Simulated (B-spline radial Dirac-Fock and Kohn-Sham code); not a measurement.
## Photoabsorption cross section of N³⁺ by shell

System: N³⁺, configuration [He] 2s2.

The computed values come from a radial atomic solver: independent-particle photoionisation in a Dirac-Hartree-Slater potential with a Latter tail, all multipoles, thresholds from Dirac-Fock ΔSCF.

Computed thresholds (eV): K 488.4, L1 75.02.

```csv
photon energy (eV),total (b),K (%),L (%)
150,392000,–,100.0
300,97460,–,100.0
308,91690,–,100.0
600,322600,94.6,5.4
1000,82760,94.2,5.8
1190,51200,94.0,6.0
2650,5067,93.5,6.5
3060,3301,93.3,6.7
4000,1472,93.1,6.9
6000,423.3,93.1,6.9
7720,192.7,93.0,7.0
15000,23.20,92.8,7.2
32200,1.916,92.8,7.2
41500,0.8287,92.7,7.3
74800,0.1173,92.7,7.3
```

Problem. With what power of the photon energy does the total fall between 41500 and 74800 eV?

Solution. As E^-3.32. The non-relativistic Born limit for an s electron far above threshold is E^-3.5; near threshold and at relativistic energies the fall is slower.
